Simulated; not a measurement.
A nudged elastic band was laid between two geometries of H2O + H7NSi2 (13 atoms, charge 0, multiplicity 1).

Level of theory: UKS B3LYP-D4/6-31G* in the program.

* movable images: 5
* climbing image: yes
* spring: 5.0 eV/Å²
* optimiser: quadratic models (default)
* start path: through a guess of the saddle point
* force threshold: 0.05 eV/Å
* iteration limit: 60
* end points: relaxed

Image 0:

```xyz
13
Properties=species:S:1:pos:R:3
Si -0.949 0.371 0.804
Si 0.159 -1.696 0.702
H -2.084 0.318 -0.181
H -1.572 0.525 2.149
N 0.208 1.644 0.596
H 1.223 -0.186 -1.876
O 0.981 0.715 -2.147
H 1.144 -1.869 1.804
H -0.800 -2.838 0.747
H 0.916 -1.831 -0.585
H 0.673 1.665 -0.310
H -0.038 2.576 0.910
H 0.138 0.607 -2.612
```

Image 6:

```xyz
13
Properties=species:S:1:pos:R:3
Si -1.182 1.279 -0.245
Si 0.947 -2.147 0.299
H -2.239 2.312 -0.311
H -1.633 0.036 0.442
N 0.106 1.863 0.742
H 0.810 -1.395 -0.977
O -0.855 0.976 -1.853
H 1.179 -1.179 1.403
H -0.295 -2.916 0.554
H 2.110 -3.064 0.193
H 0.546 2.757 0.565
H 0.736 1.224 1.210
H -0.231 0.255 -2.022
```

Question: Which bonds break or form, and what moves?

Answer: Bonds broken: Si1–Si2, H6–O7. Bonds formed: Si1–O7, Si2–H6. H2O + H7NSi2 becomes H4Si + H5NOSi.

Question: What energy profile does the band end with?

Answer: The run converged. The highest image is number 2 of 0 to 6, 38.2 kcal/mol above the first end and 61.5 kcal/mol above the last; the last end lies 23.3 kcal/mol below the first. Beside the main top the profile has a ripple of under 15 meV (maxima at images 2, 5), which may be a very shallow well or noise. A structure lower than the last end lies on the path between it and the top, so the climb from that side starts below the end, which may itself be a saddle point or a shallow side well. Neighbouring images differ by up to 2.6 eV, so the band resolves the path poorly. A vibrational analysis at the climbing image gives one clearly imaginary mode, 579i cm⁻¹: a first-order saddle point. The orbitals stay closed-shell, which can raise the energy where a bond breaks towards radicals; this wasn't checked here.

| image | path coordinate (Å) | energy (kcal/mol) | Si1–Si2 (Å) | H6–O7 (Å) | Si1–O7 (Å) |
| --- | --- | --- | --- | --- | --- |
| 0 | 0.00 | 0.0 | 2.35 | 0.97 | 3.54 |
| 1 | 2.39 | 1.8 | 2.36 | 0.97 | 3.09 |
| 2 | 4.78 | 38.2 | 2.90 | 1.08 | 1.91 |
| 3 | 7.08 | -22.1 | 4.05 | 2.73 | 1.66 |
| 4 | 9.39 | -23.6 | 4.17 | 3.14 | 1.67 |
| 5 | 11.70 | -23.1 | 4.16 | 3.01 | 1.67 |
| 6 | 14.01 | -23.3 | 4.07 | 3.03 | 1.67 |

Question: What is the geometry of the highest image?

Answer: 
```xyz
13
Properties=species:S:1:pos:R:3
Si -0.576 0.631 0.154
Si 0.341 -2.120 0.224
H -1.912 0.271 -0.362
H -0.378 0.264 1.579
N -0.176 2.321 0.243
H 0.578 -0.570 -1.183
O 0.411 0.454 -1.467
H 1.377 -2.153 1.311
H -0.943 -2.466 0.923
H 0.639 -3.321 -0.632
H -0.337 2.961 -0.527
H -0.284 2.789 1.134
H 1.260 0.938 -1.397
```

Time of the run: 18 min on 2 threads of Arm Neoverse N1, on a shared host, peak memory 0.26 GiB.
